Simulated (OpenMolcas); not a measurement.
## Rn6+: effect of the basis set

| Item | Value |
| --- | --- |
| Program | OpenMolcas 26.06 |
| Method | MS-RASPT2, IPEA 0.25 Eh, imaginary shift 0.1 Eh (closed shells correlated: 5d) |
| Active space | 2 electrons in 9 orbitals (RAS2 6s 6p; RAS3 6d, at most 2 electrons) |
| State averaging | 2S+1 = 3 even, 3 roots; 2S+1 = 1 even, 7 roots; 2S+1 = 3 odd, 3 roots; 2S+1 = 1 odd, 3 roots |
| Spin-orbit coupling | RASSI with atomic mean-field integrals over the reference wave functions, term energies averaged over their components |

A. ANO-R2 [8s7p5d3f1g], X2C, finite nucleus; CASPT2 step of the order of 7 core-seconds
B. ANO-RCC-VTZP [8s7p5d3f2g], DKH2, point nucleus; CASPT2 step about 8 core-seconds
C. ANO-RCC-VQZP [9s8p6d4f3g], DKH2, point nucleus; CASPT2 step about 17 core-seconds
D. ANO-RCC [11s10p9d6f4g], DKH2, point nucleus; CASPT2 step about 40 core-seconds

Energies in cm-1 above 6s2 1S0.

| Level | A | B | C | D |
| --- | --- | --- | --- | --- |
| 6s2 1S0 | 0.0 | 0.0 | 0.0 | 0.0 |
| 6s 6p 3P* 0 | 107680 | 108190 | 108990 | 108340 |
| 6s 6p 3P* 1 | 114690 | 115140 | 115730 | 115150 |
| 6s 6p 3P* 2 | 150830 | 150710 | 150500 | 150670 |
| 6s 6p 1P* 1 | 171640 | 171740 | 171410 | 171510 |
| 6p2 3P0 | 246330 | 247500 | 248490 | 247230 |
| 6p2 3P1 | 280080 | 280840 | 281100 | 280610 |

Among A to D the level of the table that moves most is 6p2 3P0, by 2200 cm-1 (lowest in A, highest in C). Moves below CASPT2's spread within the term are not significant.

Active for correlation alone: 6d; no level in the range computed is led by a configuration that fills it, so any true level of that kind is missing. Spin-orbit splittings of 6p shells tend to come out small when the coupling is added on scalar orbitals. Levels of configurations outside the active space are missing. The table leaves out levels that lie high or whose names do not pair safely across all columns.

* marks odd parity.

Hardware used for the timed runs behind this: one thread of Intel Xeon Platinum 8488C (Sapphire Rapids), where recorded. Some hosts were shared with other jobs.
